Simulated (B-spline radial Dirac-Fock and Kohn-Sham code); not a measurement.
# X-ray lines that fill the L2 vacancy in Cf⁴⁺

System: the Cf⁴⁺ ion, [Rn] 5f8, inside a Watson sphere of charge -4 and radius 2.7 Å (a model of the Madelung potential; inside it an electron's potential energy is raised by 21.3 eV).

Method: one-electron (LDA, Dirac) transition rates at Dirac-Fock energies. Computed with a radial atomic solver.

```csv
line,multipole,energy (eV),width (meV),share (%)
Lη,E1,18338.6,123,2.12
L2-M3,E2,19980.9,7.09,0.122
Lβ1,E1,20621.0,4360,75.0
Lγ5,E1,23286.2,34.5,0.594
L2-N3,E2,23810.3,2.24,0.0386
Lγ1,E1,24111.3,1040,17.8
L2-N6,E2,24569.1,7.65,0.132
L2-O1,E1,24686.0,9.52,0.164
Lγ6,E1,24968.3,225,3.87
L2-P1,E1,25053.5,2.07,0.0356
```

The listed lines hold 99.9 % of the radiative rate. The radiative width is 5.81 eV in the length form and 5.96 eV in the velocity form; the two differ because the transition energies are not eigenvalue differences of the potential that gave the orbitals.
